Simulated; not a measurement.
A short molecular-dynamics run on C2H8AlN.

```yaml
crystal:
  periodic: [false, false, false]
  atoms:
    - {symbol: C, position_ang: [-1.307231, 1.350471, -0.569905]}
    - {symbol: Al, position_ang: [-0.611600, -0.073902, 0.581703]}
    - {symbol: C, position_ang: [1.319412, -0.313570, 0.765406]}
    - {symbol: N, position_ang: [0.759216, -1.215094, -0.331447]}
    - {symbol: H, position_ang: [-2.153999, 1.010286, -1.173785]}
    - {symbol: H, position_ang: [-1.664259, 2.198260, 0.024207]}
    - {symbol: H, position_ang: [-0.545612, 1.739204, -1.253080]}
    - {symbol: H, position_ang: [-1.543530, -0.999700, 1.482371]}
    - {symbol: H, position_ang: [2.038665, 0.384962, 0.343661]}
    - {symbol: H, position_ang: [1.790239, -0.907510, 1.544771]}
    - {symbol: H, position_ang: [1.140149, -1.027969, -1.248350]}
    - {symbol: H, position_ang: [0.855549, -2.200638, -0.131450]}
basis:
  gaussian: {orbitals: "6-31G*"}
hamiltonian: {xc: {name: PBE}}
md: {timestep: 2 fs, n_steps: 30, ensemble: nvt_langevin, temperature: 700, initial_velocities: maxwell_boltzmann, friction: 0.01, seed: 106}
```

```sh
$ dft run in.yaml --threads 2 --pin off --events-out ev --progress --plain --max-ram 4352MiB
```

| step | time (fs) | potential energy (eV) | kinetic (eV) | T (K) | conserved (eV) |
| --- | --- | --- | --- | --- | --- |
| 0 | 0.0 | -10281.8601 | 0.9953 | 642 | – |
| 1 | 2.0 | -10281.6072 | 0.8168 | 527 | – |
| 2 | 4.0 | -10281.4972 | 0.5815 | 375 | – |
| 3 | 6.0 | -10281.2832 | 0.4800 | 309 | – |
| 4 | 8.0 | -10281.3372 | 0.5349 | 345 | – |
| 5 | 10.0 | -10281.3688 | 0.5516 | 356 | – |
| 6 | 12.0 | -10281.3020 | 0.4035 | 260 | – |
| 7 | 14.0 | -10281.3023 | 0.4051 | 261 | – |
| 8 | 16.0 | -10281.2485 | 0.3932 | 254 | – |
| 9 | 18.0 | -10281.4548 | 0.5492 | 354 | – |
| 10 | 20.0 | -10281.5320 | 0.6645 | 428 | – |
| 11 | 22.0 | -10281.6061 | 0.7896 | 509 | – |
| 12 | 24.0 | -10281.5702 | 0.7651 | 493 | – |
| 13 | 26.0 | -10281.5701 | 0.7182 | 463 | – |
| 14 | 28.0 | -10281.4279 | 0.6871 | 443 | – |
| 15 | 30.0 | -10281.5361 | 0.8609 | 555 | – |
| 16 | 32.0 | -10281.3534 | 0.6533 | 421 | – |
| 17 | 34.0 | -10281.4286 | 0.6396 | 412 | – |
| 18 | 36.0 | -10281.3425 | 0.5074 | 327 | – |
| 19 | 38.0 | -10281.2334 | 0.4874 | 314 | – |
| 20 | 40.0 | -10281.3710 | 0.5488 | 354 | – |
| 21 | 42.0 | -10281.0830 | 0.3596 | 232 | – |
| 22 | 44.0 | -10281.3303 | 0.5946 | 383 | – |
| 23 | 46.0 | -10281.1758 | 0.5179 | 334 | – |
| 24 | 48.0 | -10281.2173 | 0.5268 | 340 | – |
| 25 | 50.0 | -10281.3096 | 0.6074 | 392 | – |
| 26 | 52.0 | -10281.2120 | 0.5856 | 378 | – |
| 27 | 54.0 | -10281.4328 | 0.6915 | 446 | – |
| 28 | 56.0 | -10281.1538 | 0.4841 | 312 | – |
| 29 | 58.0 | -10281.3415 | 0.6077 | 392 | – |
| 30 | 60.0 | -10281.2357 | 0.4861 | 313 | – |

Velocities are drawn at the set temperature; a run this short doesn't reach equilibrium.

Frames (Å, forces in eV/Å):

```xyz
12
time=0.0 fs
C    -1.307    1.350   -0.570    0.027   -0.101    0.054
Al   -0.612   -0.074    0.582   -0.359    0.235    0.199
C     1.319   -0.314    0.765    0.055    0.097    0.149
N     0.759   -1.215   -0.331   -0.095    0.067    0.059
H    -2.154    1.010   -1.174   -0.269   -0.092   -0.202
H    -1.664    2.198    0.024   -0.109    0.273    0.174
H    -0.546    1.739   -1.253    0.224    0.147   -0.226
H    -1.544   -1.000    1.482   -0.128   -0.166    0.126
H     2.039    0.385    0.344    0.241    0.237   -0.149
H     1.790   -0.908    1.545    0.161   -0.208    0.270
H     1.140   -1.028   -1.248    0.208    0.099   -0.555
H     0.856   -2.201   -0.131    0.043   -0.588    0.101
12
time=4.0 fs
C    -1.301    1.318   -0.536   -1.935    0.784   -0.689
Al   -0.601   -0.072    0.548   -0.884   -0.856    1.446
C     1.332   -0.285    0.788    0.022   -0.100   -0.497
N     0.753   -1.211   -0.305    0.185   -0.615   -0.885
H    -2.256    0.962   -1.056    0.842    0.301    0.435
H    -1.644    2.210    0.083    0.586   -0.591   -0.723
H    -0.609    1.599   -1.349   -0.011    0.438    0.110
H    -1.620   -1.064    1.484    0.612    0.483   -0.435
H     2.018    0.375    0.186    0.045   -0.455    1.401
H     1.654   -0.899    1.655    0.618    0.541   -0.498
H     1.154   -0.945   -1.218   -0.246   -0.389    0.227
H     0.810   -2.238   -0.191    0.167    0.458    0.109
12
time=8.0 fs
C    -1.315    1.288   -0.505    0.251   -0.320   -2.142
Al   -0.603   -0.080    0.523   -0.341   -1.128    1.890
C     1.336   -0.256    0.798   -1.352   -1.556    0.804
N     0.750   -1.219   -0.281    0.714   -0.441   -1.510
H    -2.252    0.929   -0.902   -0.827   -0.236   -0.504
H    -1.564    2.142    0.058   -0.080    1.713    0.753
H    -0.657    1.496   -1.385   -0.311    0.407    0.413
H    -1.597   -1.049    1.443    0.430    0.270   -0.207
H     2.039    0.308    0.239    1.335    0.804    0.216
H     1.614   -0.835    1.705    0.543    0.420   -0.563
H     1.169   -0.897   -1.188   -0.571   -0.722    0.637
H     0.830   -2.259   -0.218    0.208    0.787    0.213
12
time=12.0 fs
C    -1.330    1.257   -0.504   -1.303    2.140   -0.255
Al   -0.605   -0.092    0.512    0.407   -0.510    1.716
C     1.326   -0.248    0.806    0.655    0.843   -1.139
N     0.743   -1.233   -0.267    0.419    0.622    0.625
H    -2.313    0.848   -0.813   -0.088    0.515   -0.208
H    -1.478    2.251    0.069    0.103   -1.292   -0.856
H    -0.719    1.435   -1.387    0.072    0.381   -0.497
H    -1.527   -1.005    1.394   -0.263   -0.384    0.431
H     2.207    0.339    0.379   -1.080   -0.593    0.266
H     1.659   -0.732    1.690    0.375   -1.012    0.978
H     1.152   -0.959   -1.121    0.504    0.634   -1.787
H     0.902   -2.217   -0.230    0.199   -1.343    0.726
12
time=16.0 fs
C    -1.353    1.254   -0.515   -0.574   -0.072   -1.952
Al   -0.604   -0.106    0.513   -0.032   -0.341    1.560
C     1.318   -0.241    0.806    1.217   -1.238    2.118
N     0.747   -1.248   -0.253    2.689   -1.010   -2.256
H    -2.366    0.861   -0.786    0.273    0.690   -0.056
H    -1.398    2.206   -0.011   -0.330    0.701    0.367
H    -0.764    1.411   -1.452   -0.371    0.037    0.202
H    -1.527   -1.037    1.399   -0.184   -0.231    0.321
H     2.239    0.291    0.539   -0.220    0.275   -0.997
H     1.745   -0.774    1.749   -1.190    0.139   -1.236
H     1.161   -0.974   -1.224   -0.890   -0.512    1.757
H     0.979   -2.293   -0.155   -0.388    1.561    0.171
12
time=20.0 fs
C    -1.380    1.248   -0.551    0.702    1.006   -1.165
Al   -0.604   -0.119    0.524   -0.583   -0.641    1.332
C     1.321   -0.243    0.816    0.321   -0.537   -0.070
N     0.792   -1.269   -0.263   -0.317    2.155    1.435
H    -2.407    0.987   -0.781   -0.711    0.151   -0.099
H    -1.322    2.246   -0.052   -0.236   -0.366   -0.164
H    -0.854    1.378   -1.544   -0.304   -0.038    0.583
H    -1.563   -1.119    1.435    0.331    0.340   -0.158
H     2.242    0.283    0.537   -0.198    0.323   -0.733
H     1.672   -0.828    1.657   -0.232   -0.571    0.645
H     1.060   -1.002   -1.167    0.746    0.412   -1.999
H     1.005   -2.205   -0.089    0.481   -2.234    0.391
12
time=24.0 fs
C    -1.405    1.264   -0.603   -0.745    0.244    0.599
Al   -0.604   -0.133    0.540   -0.752   -0.198    0.239
C     1.334   -0.257    0.816    0.523   -0.090   -1.075
N     0.848   -1.275   -0.268    0.374   -0.529   -1.521
H    -2.505    1.119   -0.774    0.476    0.132    0.291
H    -1.244    2.254   -0.107   -0.258   -0.322   -0.132
H    -0.986    1.377   -1.590    0.533   -0.005   -0.830
H    -1.552   -1.158    1.419    0.288    0.336   -0.071
H     2.217    0.346    0.442   -0.762   -0.569    0.554
H     1.556   -0.918    1.651    0.537    0.155    0.462
H     1.036   -1.013   -1.307    0.026   -0.704    2.197
H     1.068   -2.295   -0.045   -0.239    1.550   -0.713
12
time=28.0 fs
C    -1.442    1.288   -0.652    0.025   -0.510   -0.307
Al   -0.611   -0.144    0.553   -0.055    0.753   -1.017
C     1.349   -0.271    0.800   -1.643   -2.187    1.250
N     0.903   -1.282   -0.280   -1.294    1.365    1.859
H    -2.556    1.240   -0.742    0.466   -0.024    0.234
H    -1.173    2.234   -0.163   -0.139    0.337    0.074
H    -1.068    1.386   -1.705    0.014   -0.236    0.515
H    -1.453   -1.144    1.398   -0.395   -0.358    0.506
H     2.097    0.370    0.417    1.367    0.727    0.045
H     1.516   -0.935    1.746    0.469    1.397   -1.507
H     1.068   -1.099   -1.225    0.764    0.767   -2.034
H     1.125   -2.212   -0.072    0.423   -2.031    0.383
12
time=32.0 fs
C    -1.482    1.312   -0.702    0.917    0.084    1.633
Al   -0.624   -0.148    0.564   -0.367    0.519   -1.028
C     1.344   -0.313    0.796   -0.215    3.388   -3.517
N     0.948   -1.279   -0.275    0.056   -2.264   -0.900
H    -2.582    1.349   -0.692   -0.010   -0.078    0.094
H    -1.093    2.258   -0.195   -0.511   -0.609   -0.534
H    -1.146    1.368   -1.740    0.198   -0.186   -0.283
H    -1.420   -1.172    1.513   -0.116    0.057    0.021
H     2.103    0.458    0.425   -0.658   -1.013    0.697
H     1.549   -0.766    1.684    1.166   -1.665    2.631
H     1.181   -1.108   -1.292    0.054    0.343    1.432
H     1.236   -2.292   -0.084   -0.513    1.424   -0.247
12
time=36.0 fs
C    -1.510    1.336   -0.728   -0.153   -2.154    0.245
Al   -0.639   -0.144    0.561   -0.720    0.074   -0.432
C     1.325   -0.327    0.773   -0.001    0.314    2.943
N     0.982   -1.295   -0.270   -0.417   -1.116   -0.803
H    -2.622    1.436   -0.637    0.559   -0.261   -0.204
H    -1.082    2.203   -0.307    0.628    1.701    0.634
H    -1.178    1.310   -1.790   -0.295   -0.201    0.310
H    -1.439   -1.182    1.603    0.177    0.448   -0.525
H     2.007    0.437    0.483    0.922    0.753   -0.644
H     1.716   -0.738    1.795   -0.678    0.115   -1.849
H     1.314   -1.077   -1.213    0.102    0.409    0.010
H     1.266   -2.267   -0.116   -0.123   -0.083    0.314
12
time=40.0 fs
C    -1.540    1.348   -0.743    2.724    0.073    0.924
Al   -0.646   -0.140    0.553   -0.857    0.124   -0.209
C     1.308   -0.332    0.781    0.413    1.882    0.627
N     1.016   -1.316   -0.269   -0.369   -0.458   -1.235
H    -2.606    1.498   -0.610   -0.484   -0.143   -0.188
H    -1.005    2.304   -0.364   -0.749   -1.018   -0.518
H    -1.200    1.228   -1.815   -0.610    0.027    0.731
H    -1.475   -1.137    1.624    0.216    0.399   -0.629
H     1.972    0.503    0.454   -0.161   -0.472   -0.270
H     1.792   -0.739    1.655    0.047   -0.518    0.657
H     1.448   -1.027   -1.151   -0.118   -0.157   -0.167
H     1.274   -2.301   -0.114   -0.053    0.261    0.277
12
time=44.0 fs
C    -1.540    1.364   -0.742    0.852   -0.665    1.966
Al   -0.654   -0.137    0.546   -0.442    0.608   -0.635
C     1.297   -0.314    0.795    1.444    1.086   -0.205
N     1.049   -1.341   -0.279    0.032    0.267   -1.840
H    -2.631    1.501   -0.616    0.245   -0.179   -0.017
H    -1.021    2.302   -0.454   -0.218   -0.030   -0.026
H    -1.285    1.185   -1.769    0.041   -0.240   -1.046
H    -1.493   -1.044    1.575   -0.129   -0.118   -0.152
H     1.962    0.525    0.339   -0.727   -1.208    0.811
H     1.851   -0.829    1.599   -0.198    0.550    0.301
H     1.549   -0.995   -1.154   -0.822   -1.141    1.005
H     1.292   -2.339   -0.068   -0.078    1.069   -0.163
12
time=48.0 fs
C    -1.534    1.364   -0.722    0.760   -1.849   -0.305
Al   -0.659   -0.127    0.535    0.276    1.152   -1.259
C     1.297   -0.286    0.801   -0.041   -2.923    1.167
N     1.073   -1.368   -0.308   -2.295    0.892    1.931
H    -2.623    1.454   -0.624   -0.129    0.072    0.371
H    -1.037    2.308   -0.554    0.153    0.800    0.280
H    -1.373    1.143   -1.808    0.067   -0.073    0.415
H    -1.540   -0.974    1.465   -0.601   -0.717    0.494
H     1.896    0.418    0.299    1.356    1.423   -0.185
H     1.855   -0.884    1.641   -0.838    1.642   -0.984
H     1.593   -1.127   -1.095    1.181    0.272   -2.067
H     1.301   -2.294    0.008    0.109   -0.692    0.141
12
time=52.0 fs
C    -1.530    1.349   -0.706    1.013    0.119   -0.300
Al   -0.653   -0.108    0.521   -0.256    0.505   -0.633
C     1.310   -0.290    0.806   -0.811    1.299   -4.140
N     1.082   -1.387   -0.311    0.857   -0.978   -0.165
H    -2.634    1.396   -0.573    0.380    0.229    0.331
H    -1.033    2.390   -0.634   -0.835   -1.249    0.158
H    -1.424    1.078   -1.789    0.138   -0.028    0.379
H    -1.684   -1.008    1.401    0.244   -0.052   -0.131
H     1.966    0.462    0.267   -0.390   -0.387    1.116
H     1.739   -0.757    1.613    1.463   -0.906    2.372
H     1.704   -1.272   -1.201   -1.205   -0.070    1.888
H     1.339   -2.346    0.107   -0.598    1.519   -0.877
12
time=56.0 fs
C    -1.517    1.337   -0.691   -0.621   -2.178    1.011
Al   -0.641   -0.091    0.512   -0.760    0.103   -0.283
C     1.315   -0.292    0.771    0.834   -0.689    1.054
N     1.106   -1.406   -0.321   -2.122    2.645    1.883
H    -2.611    1.373   -0.483    0.367    0.110    0.121
H    -1.106    2.303   -0.710    0.724    1.795    0.310
H    -1.442    0.987   -1.704    0.052   -0.466   -1.134
H    -1.790   -1.068    1.289    0.795    0.327   -0.320
H     2.006    0.477    0.373   -0.172   -0.083    0.164
H     1.766   -0.705    1.803   -0.747    0.553   -2.216
H     1.682   -1.382   -1.110    1.441    0.703   -1.862
H     1.321   -2.235    0.123    0.208   -2.821    1.271
12
time=60.0 fs
C    -1.506    1.307   -0.660    0.969    0.858   -0.743
Al   -0.633   -0.075    0.506   -0.043    0.254   -0.455
C     1.325   -0.310    0.746    0.279    0.349    1.015
N     1.121   -1.414   -0.313    1.194   -1.451    0.863
H    -2.565    1.383   -0.406   -0.426   -0.113    0.100
H    -1.128    2.402   -0.723   -0.208   -1.579    0.111
H    -1.459    0.872   -1.704   -0.109    0.458    0.504
H    -1.745   -1.074    1.138    0.316   -0.096    0.101
H     2.043    0.493    0.493   -0.267   -0.142   -0.642
H     1.711   -0.616    1.769   -0.304   -0.530   -0.991
H     1.788   -1.394   -1.167   -0.999    0.091    1.709
H     1.291   -2.361    0.224   -0.403    1.901   -1.572
```

Run time 40 s (2 threads of an Intel Xeon Platinum 8223CL on a shared host); peak host memory 0.14 GiB.
